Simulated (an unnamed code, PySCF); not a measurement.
Gas-phase reaction R1 → P1 + P2, each structure at its B3LYP-D3(BJ)/def2-SVP stationary point, reached from a drawn start (curvature not checked).
R1, C3H10GeO3 (SMILES C[CH](C)[Ge]([OH])([OH])[OH]) (charge 0, multiplicity 1, Z-matrix in Å and degrees):
```
C
H 1 1.1038
C 1 1.5327 2 109.40
H 3 1.1010 1 111.63 2 56.86
H 3 1.1023 4 107.85 1 -122.05
H 3 1.1032 4 108.03 5 -116.01
C 1 1.5329 2 109.33 3 -124.29
H 7 1.1010 1 111.53 2 -57.00
H 7 1.1022 8 107.87 1 122.11
H 7 1.1032 8 107.99 9 116.07
Ge 1 1.9483 2 105.21 7 -117.80
O 11 1.7850 1 111.88 2 56.62
H 12 0.9672 11 110.82 1 126.60
O 11 1.7851 12 107.67 13 -109.70
H 14 0.9670 11 110.97 12 3.62
O 11 1.7864 12 107.23 13 5.25
H 16 0.9669 11 110.96 12 -110.69
```
P1, GeH3O3 (SMILES [OH][Ge]([OH])[OH]) (charge 0, multiplicity 2, Z-matrix in Å and degrees):
```
Ge
O 1 1.7935
H 2 0.9685 1 112.18
O 1 1.7936 2 106.13 3 -166.21
H 4 0.9685 1 112.18 2 -53.57
O 1 1.7936 2 106.14 3 -53.58
H 6 0.9685 1 112.17 2 -166.20
```
P2: C3H7 (SMILES C[CH]C), charge 0, multiplicity 2.

P less R. No zero-point or thermal terms; singlets are restricted closed shells; open shells are unrestricted; no spin–orbit coupling. One arrangement of each flexible species, with no search for the lowest.

Correlated levels freeze the cores. In cc and def2 sets filled d and f shells under p-block atoms count as core.

Programs: the unnamed code with Gaussian orbitals; PySCF for the D3/D4 terms. All values are computed, each at the level named.

| level | reaction energy (kcal/mol) |
|---|---|
| PBE-D4/def2-TZVPP | 73.04 |
| BLYP-D3(BJ)/def2-TZVPP | 68.67 |
| B3LYP-D3(BJ)/def2-TZVPP | 73.39 |
| MP2/cc-pVQZ | 85.49 |
| SCS-MP2/cc-pVDZ | 82.16 |
| SCS-MP2/cc-pVTZ | 84.09 |
| SCS-MP2/cc-pVQZ | … |
| CCSD/cc-pVDZ | … |
| CCSD(T)/cc-pVDZ | … |

Q: Some entries are withheld; supply them.

A: 
- SCS-MP2/cc-pVQZ, reaction energy (kcal/mol): 84.58
- CCSD/cc-pVDZ, reaction energy (kcal/mol): 78.18
- CCSD(T)/cc-pVDZ, reaction energy (kcal/mol): 79.61
